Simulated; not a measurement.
The geometry has C3v symmetry (within 0.05 Å) and had no frequency check at the DFT level, so a distortion to lower symmetry isn't ruled out.

B3LYP has the VWN-RPA correlation part, as in Gaussian. 

# adamantane-like cage (HSi)3(methylSi)O6 (charge 0, multiplicity 1)

Calculation: B3LYP-D3(BJ)/def2-SVP.

```
Property             Result
-------------  ------------
HOMO               -8.81 eV
dipole moment        1.20 D
LUMO                0.91 eV
HOMO–LUMO gap       9.72 eV
total energy   -44925.23 eV
```

```xyz
17

Si     0.6016     0.6012     0.6013
Si     0.5902    -1.4696    -1.3873
Si    -1.3873     0.5910    -1.4693
Si    -1.4697    -1.3869     0.5909
O      1.4646    -0.4581    -0.3812
O     -0.3808     1.4648    -0.4577
O     -0.4577    -0.3810     1.4647
O     -2.3066    -0.3819    -0.4589
O     -0.4597    -2.3064    -0.3824
O     -0.3828    -0.4591    -2.3064
H      1.4331    -2.3501    -2.1991
H     -2.1989     1.4344    -2.3495
H     -2.3501    -2.1984     1.4342
C      1.6612     1.6604     1.6605
H      2.2684     1.0374     2.3349
H      1.0385     2.3349     2.2678
H      2.3358     2.2675     1.0376
```
